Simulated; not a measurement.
Reactions of C₂H₆BFO₂, SMILES `COB(F)OC`.

Computed with an electronic-structure code on PBE0-D4/def2-TZVP structures; ΔE is electronic, products minus reactants. CBS: MP2 limit from def2 TZ/QZ plus the TZ coupled-cluster correction, frozen cores. This one scheme is used for every species, atoms too. Open shells (•) are unrestricted, without spin–orbit coupling. Spin–orbit coupling would lower the free atoms: a little for F. def2 core potentials past Kr. Bonds to Cd, Ga, Sn, Zn are less sure, by a few kJ/mol each and by 10 to 20 or more in all where they break to atoms, as the def2 sets lack core-valence functions. Scalar relativity is left out up to krypton. Each species was taken in one conformer, which may not be the lowest.

```csv
reaction,CCSD/CBS(def2) (kJ/mol),CCSD(T)/CBS(def2) (kJ/mol)
`COB(F)OC` + `O[Si](O)(Cl)Cl` → `CO[Si](O)(Cl)Cl` + `COB(O)F`,-3,-3
`COB(F)OC` + `C#CCO` → `COB(O)F` + `C#CCOC`,-10,-10
`COB(F)OC` + `[F][Ga]([SH])[Cl]` → `COB(S)OC` + `[F][Ga]([F])[Cl]`,103,100
`COB(F)OC` + `O[SiH2][SiH2]Cl` → `COB(O)F` + `CO[SiH2][SiH2]Cl`,0,0
`COB(F)OC` + `[NH2][Cd][O][SiH3]` → `COB(F)O[SiH3]` + `C[O][Cd][NH2]`,33,32
`COB(F)OC` + `C[O][Sn][CH3]` → `COB(OC)OC` + `[CH3][Sn][F]`,-26,-24
`COB(F)OC` + `[F][ZnH]` → `COB(F)F` + `C[O][ZnH]`,38,37
`COB(F)OC` + `C[SiH2]N` → `COB(N)OC` + `C[SiH2]F`,-42,-42
`COB(F)OC` → `CO[B]OC`• + F•,713,722
`COB(F)OC` + `C[SiH](C)[SiH2]F` → `COB(F)[SiH2]F` + `CO[SiH](C)C`,45,44
```

Largest T1 diagnostic: 0.018, for `[F][ZnH]`.

Wall-clock times of runs on species here (3 to 16 atoms): PBE0-D4/def2-TZVP relaxation (27 runs), 4.9 to 98 s each on 2 to 8 threads, plus one NVIDIA H100 GPU for 4 of the runs; PBE0-D4/def2-TZVP vibrational analysis (24 runs), 9.5 s to 6.3 min each on 2 to 8 threads, plus one NVIDIA H100 GPU for 2 of the runs. They ran on various AMD EPYC, Arm Neoverse and Intel Xeon processors (where recorded). Some hosts and some GPUs were shared with other jobs. The program was a development build.
